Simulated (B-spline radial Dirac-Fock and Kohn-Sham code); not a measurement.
# Characteristic X-ray lines: Bh³⁸⁺

System: bohrium as Bh³⁸⁺ in the configuration 1s2 2s2 2p6 3s2 3p6 3d10 4s2 4p6 4d10 4f14 5s2 5p6 5d1 (predicted ground configuration).

Level of theory: Dirac-Fock energy differences between relaxed states, corrected for Breit and QED terms; a radial atomic solver. A line energy is the difference of two single-hole energies; the list is a selection of electric-dipole transitions between resolved j subshells. Correlation and solid-state effects are left out.

| line | energy (keV) | wavelength (Å) |
| --- | --- | --- |
| K-N3 | 167.174 | 0.074165 |
| K-N2 | 166.599 | 0.074421 |
| K-M3 | 162.335 | 0.076376 |
| K-M2 | 160.332 | 0.077330 |
| K-L3 | 144.387 | 0.085869 |
| K-L2 | 136.103 | 0.091096 |
| L1-O3 | 33.623 | 0.36875 |
| L1-N3 | 32.115 | 0.38607 |
| L1-N2 | 31.540 | 0.39310 |
| L2-N4 | 31.426 | 0.39453 |
| L2-N1 | 30.266 | 0.40965 |
| L1-M3 | 27.276 | 0.45456 |

Values without a named source are computed, but for edge energies of neutral atoms, which are taken from tables.
